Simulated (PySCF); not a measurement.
Species: C3H6B2O.
Atom-mapped SMILES: `[BH2:1][O:2][BH:3][C:4]#[C:5][CH3:6]` (hydrogens: H7, H8 on B1; H9 on B3; H10, H11, H12 on C6)

Method: PySCF 2.14.0, PBE0-D3(BJ)/def2-SVP geometry optimisation, gas phase; density fitting, grid level 1; the optimiser is geomeTRIC in internal coordinates, started from a GFN2-xTB structure with every atom displaced at random (about 0.01 Å).

Step 0: E = -6595.7675 eV
```
atom  x, y, z in Å  |  force x, y, z in eV/Å
B1      3.0715    0.4330    0.5928    0.236   1.228  -0.326
O2      2.0640   -0.0516   -0.0846    0.223  -0.068   0.073
B3      1.0469   -0.5534   -0.7573    0.216  -0.074  -0.006
C4     -0.3364   -0.3165   -0.3025   -3.200   0.469   0.917
C5     -1.5130   -0.1468    0.0426    1.662  -0.142  -0.507
C6     -2.8846    0.0712    0.4614    0.664  -0.515   0.353
H7      3.4645    1.5334    0.3157    0.123   0.261  -0.126
H8      3.5565   -0.1587    1.4603    0.528  -0.902   1.025
H9      1.2802   -1.1942   -1.6969    0.263  -0.701  -1.095
H10    -3.4447   -0.8654    0.3779   -0.243  -0.127  -0.029
H11    -3.3534    0.8210   -0.1591   -0.370   0.484  -0.395
H12    -2.9131    0.4004    1.5073   -0.102   0.088   0.117
```

Step 1: E = -6595.9046 eV
```
atom  x, y, z in Å  |  force x, y, z in eV/Å
B1      3.0115    0.4764    0.6234    0.133  -0.047   0.249
O2      2.0538   -0.0688   -0.1175   -0.055  -0.058  -0.088
B3      1.0646   -0.6123   -0.8426   -0.172  -0.117  -0.107
C4     -0.3879   -0.3944   -0.4159    0.705   0.150   0.135
C5     -1.4759   -0.1290    0.0604   -0.545  -0.188  -0.187
C6     -2.8383    0.0903    0.5055   -0.007   0.094  -0.010
H7      3.3911    1.5928    0.3623    0.018   0.068  -0.050
H8      3.4785   -0.1603    1.5503   -0.071   0.042  -0.128
H9      1.3702   -1.2698   -1.8155   -0.030   0.062   0.068
H10    -3.4260   -0.8381    0.4231    0.011   0.020   0.012
H11    -3.3284    0.8528   -0.1257    0.040  -0.055   0.082
H12    -2.8749    0.4328    1.5500   -0.027   0.027   0.024
```

Step 2: E = -6595.9192 eV
```
atom  x, y, z in Å  |  force x, y, z in eV/Å
B1      3.0444    0.4738    0.6198    0.076   0.014   0.038
O2      2.0688   -0.0629   -0.1073   -0.071  -0.001   0.009
B3      1.0628   -0.5975   -0.8161   -0.056  -0.099  -0.130
C4     -0.3852   -0.3795   -0.3895    0.102   0.250   0.352
C5     -1.4953   -0.1347    0.0588   -0.049  -0.218  -0.289
C6     -2.8614    0.0828    0.4956    0.045   0.037   0.037
H7      3.4337    1.5864    0.3421   -0.009   0.003  -0.002
H8      3.5204   -0.1702    1.5299   -0.029   0.007  -0.021
H9      1.3549   -1.2514   -1.7911   -0.014   0.000  -0.007
H10    -3.4480   -0.8451    0.4091   -0.005   0.000   0.005
H11    -3.3478    0.8449   -0.1340    0.002   0.002   0.007
H12    -2.9088    0.4258    1.5405    0.008   0.005   0.001
```

Step 3: E = -6595.9326 eV
```
atom  x, y, z in Å  |  force x, y, z in eV/Å
B1      3.0538    0.4747    0.6205   -0.110   0.075  -0.229
O2      2.0727   -0.0624   -0.1056    0.205   0.024   0.004
B3      1.0638   -0.5977   -0.8100    0.059   0.094   0.092
C4     -0.3603   -0.3560   -0.3454   -0.614   0.099   0.217
C5     -1.5021   -0.1520    0.0475    0.358  -0.105  -0.197
C6     -2.8655    0.0762    0.4859    0.063  -0.032   0.111
H7      3.4427    1.5898    0.3366   -0.028  -0.079   0.039
H8      3.5221   -0.1739    1.5206    0.069  -0.056   0.129
H9      1.3277   -1.2474   -1.7910    0.030  -0.044  -0.052
H10    -3.4626   -0.8446    0.4040   -0.021  -0.016  -0.007
H11    -3.3458    0.8431   -0.1365   -0.045   0.065  -0.086
H12    -2.9082    0.4228    1.5311    0.035  -0.025  -0.022
```

Task: Estimate the geometry and energy of step 4. (The exact step hangs on the optimiser's Hessian estimate; all steps are aligned on step 3, rigid shifts and turns removed.)

Result: E = -6595.9381 eV, largest force 0.228 eV/Å
```
atom  x, y, z in Å  |  force x, y, z in eV/Å
B1      3.1310    0.4638    0.5967   -0.167   0.052  -0.146
O2      2.1047   -0.0455   -0.0859   -0.034   0.067   0.093
B3      1.0519   -0.5539   -0.7463    0.160  -0.025  -0.074
C4     -0.3754   -0.3177   -0.2828   -0.075   0.049   0.095
C5     -1.5378   -0.1554    0.0523    0.055   0.036   0.019
C6     -2.9108    0.0579    0.4634   -0.004  -0.030   0.060
H7      3.5335    1.5681    0.2981    0.006  -0.050   0.019
H8      3.6125   -0.1954    1.4839    0.079  -0.046   0.085
H9      1.2869   -1.2078   -1.7330   -0.002  -0.057  -0.073
H10    -3.4999   -0.8677    0.3722   -0.011  -0.003  -0.009
H11    -3.3869    0.8219   -0.1683   -0.026   0.028  -0.055
H12    -2.9715    0.4041    1.5076    0.021  -0.020  -0.013
```

The energy changes by -0.0054 eV. The first-order estimate −F·Δx gives -0.0188 eV and the mean of the old and new forces, exact on a quadratic surface, -0.0056 eV. The step makes an angle of 85° with the force vector and moves no atom by more than 0.101 Å.

The cost below is that of the whole optimisation. Time: 29 s; peak memory 0.45 GiB. Hardware: Arm Neoverse V2, one thread, shared host with 96 logical CPUs at a one-minute load of 62.
